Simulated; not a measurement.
Reaction (formal exchange of groups at a C–Al bond): `[CH3][AlH][CH]=N` + `C=[N][GeH3]` → `C/C=[N]\[GeH3]` + `N=[CH][AlH2]`

Isolated molecules relaxed with PBE0-D4/def2-TZVP; ΔE leaves out vibrations. CCSD(T)/CBS is the MP2 limit (def2-TZVPP, def2-QZVPP) plus CCSD(T) − MP2 in def2-TZVPP, frozen cores. Functionals use def2-TZVPP. B3LYP here is the variant with VWN-RPA as its local correlation; programs differ in this. For Ge outer-core shells are correlated without core-valence functions, which leaves a few kJ/mol of doubt a bond. Scalar relativity is left out up to krypton. Each species was taken in one conformer, which may not be the lowest.

`[CH3][AlH][CH]=N`:

```xyz
10

C     1.287    0.485   -1.093
Al    0.088    0.872    0.386
C    -1.196   -0.525    0.968
N    -1.132   -1.624    0.319
H     1.134    1.187   -1.919
H     1.130   -0.528   -1.469
H     2.335    0.585   -0.792
H     0.092    2.267    1.157
H    -1.927   -0.405    1.786
H    -1.811   -2.313    0.656
```

`C=[N][GeH3]`:

Cartesian coordinates in Å:
```
C 1.247 0.166 0.869
N 0.143 0.717 0.627
Ge -1.002 -0.044 -0.630
H 1.614 -0.757 0.389
H 1.925 0.611 1.608
H -0.368 -1.324 -1.221
H -1.240 1.001 -1.728
H -2.319 -0.371 0.086
```

`C/C=[N]\[GeH3]`:

Cartesian coordinates in Å:
```
C 1.209 0.022 0.910
C 0.907 -0.746 -0.338
N -0.122 -0.728 -1.065
Ge -1.599 0.346 -0.701
H 1.409 -0.673 1.732
H 2.121 0.612 0.771
H 0.398 0.690 1.204
H 1.722 -1.420 -0.648
H -1.220 1.841 -0.740
H -2.207 0.014 0.677
H -2.619 0.042 -1.804
```

`N=[CH][AlH2]`:

```xyz
7

N     0.520    1.065    1.007
C     0.072    0.689   -0.128
Al   -0.301   -1.248   -0.286
H     0.692    2.076    1.039
H    -0.088    1.421   -0.938
H     0.012   -2.185    0.947
H    -0.907   -1.818   -1.641
```

| species | B3LYP-D4 energy (Eh) |
| --- | --- |
| `[CH3][AlH][CH]=N` | -377.07086 |
| `C=[N][GeH3]` | -2172.93204 |
| `C/C=[N]\[GeH3]` | -2212.27273 |
| `N=[CH][AlH2]` | -337.71914 |

**Question.** Work out ΔE.

**Answer.** ΔE = (-2212.27273) + (-337.71914) − (-377.07086) − (-2172.93204) = 0.01103 Eh = +29.0 kJ/mol. CCSD(T)/CBS gives +30.7 kJ/mol.

Largest T1 diagnostic among the species: 0.013.

In def2-TZVPP, CCSD(T) changes the Hartree–Fock value by +4.7 kJ/mol (the triples alone add +0.0 kJ/mol) and MP2 changes it by +5.5 kJ/mol.

Wall times of runs on species here (7 to 11 atoms): PBE0-D4/def2-TZVPP single point (4 runs), 1.4 to 3 s each on 2 to 4 threads; B3LYP-D4/def2-TZVPP single point (4 runs), 1.8 to 4.6 s each on 2 to 4 threads; MP2/def2-QZVPP single point (4 runs), 7.5 to 25 s each on 2 to 4 threads; PBE0-D4/def2-TZVP relaxation (4 runs), 10 s to 2.1 min each on 2 to 4 threads; CCSD(T)/def2-TZVPP single point (4 runs), 11 s to 3 min each on 2 to 4 threads; PBE0-D4/def2-TZVP vibrational analysis (3 runs), 42 s to 2 min each on 2 threads. They ran on various Arm Neoverse and Intel Xeon processors. The hosts were shared, so the times are rough. The program was a development build.
